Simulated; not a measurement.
The nobelium ion No4+, 98 electrons, occupied as [Rn] 5f12.

Calculated with a radial shooting solver on a logarithmic mesh with Libxc functionals: Dirac Kohn-Sham, PBE, spin-unpolarised, spherical densities, point nucleus; open shells fill j = l - 1/2 first.

Energy parts (hartree):
part                       energy
total                 -36808.7317
kinetic                48534.5978
electron-nucleus      -98099.5836
Hartree                13338.6941
exchange-correlation    -582.4400

Orbitals (lengths in bohr, moments of r in powers of bohr; <r^-3> diverges for s and p1/2; r(max) is where P^2 peaks):
| orbital | occ. | eigenvalue (hartree) | <1/r> | <r^2> | <r^-3> | r(max) |
|---|---|---|---|---|---|---|
| 1s1/2 | 2 | -5514.191 | 151.4 | 0.0001916 | - | 0.006594 |
| 2s1/2 | 2 | -1074.041 | 39.22 | 0.002774 | - | 0.04101 |
| 2p1/2 | 2 | -1038.165 | 38.99 | 0.001864 | - | 0.02829 |
| 2p3/2 | 4 | -799.3039 | 25.71 | 0.003020 | 51750 | 0.03864 |
| 3s1/2 | 2 | -280.8808 | 14.02 | 0.01808 | - | 0.1167 |
| 3p1/2 | 2 | -264.7495 | 13.87 | 0.01608 | - | 0.1073 |
| 3p3/2 | 4 | -208.2276 | 10.34 | 0.02210 | 13450 | 0.1276 |
| 3d3/2 | 4 | -184.1187 | 10.24 | 0.01636 | 2418 | 0.09731 |
| 3d5/2 | 6 | -173.4638 | 9.621 | 0.01792 | 1738 | 0.1025 |
| 4s1/2 | 2 | -76.89853 | 5.998 | 0.08222 | - | 0.2587 |
| 4p1/2 | 2 | -69.45121 | 5.870 | 0.08104 | - | 0.2539 |
| 4p3/2 | 4 | -53.96909 | 4.663 | 0.1064 | 3756 | 0.2920 |
| 4d3/2 | 4 | -42.59450 | 4.491 | 0.1031 | 648.2 | 0.2784 |
| 4d5/2 | 6 | -39.88683 | 4.271 | 0.1107 | 451.6 | 0.2888 |
| 4f5/2 | 6 | -24.89983 | 4.038 | 0.09900 | 118.3 | 0.2400 |
| 4f7/2 | 8 | -24.13871 | 3.956 | 0.1025 | 109.0 | 0.2445 |
| 5s1/2 | 2 | -19.16417 | 2.730 | 0.3325 | - | 0.5240 |
| 5p1/2 | 2 | -16.06883 | 2.611 | 0.3533 | - | 0.5341 |
| 5p3/2 | 4 | -11.98510 | 2.146 | 0.4641 | 984.1 | 0.6091 |
| 5d3/2 | 4 | -7.54654 | 1.930 | 0.5536 | 147.1 | 0.6416 |
| 5d5/2 | 6 | -6.94580 | 1.840 | 0.5978 | 100.3 | 0.6646 |
| 5f5/2 | 6 | -2.01499 | 1.367 | 1.109 | 15.48 | 0.7693 |
| 5f7/2 | 6 | -1.92002 | 1.329 | 1.172 | 13.87 | 0.7851 |
| 6s1/2 | 2 | -4.04687 | 1.152 | 1.552 | - | 1.087 |
| 6p1/2 | 2 | -3.08805 | 1.035 | 1.877 | - | 1.169 |
| 6p3/2 | 4 | -2.39372 | 0.8444 | 2.616 | 158.1 | 1.372 |

The highest occupied level is 5f7/2 at -52.246 eV. The density falls to 0.001 e/bohr^3 at r = 3.12 bohr.

The run behind this took 0.24 s on one thread (processor not recorded).
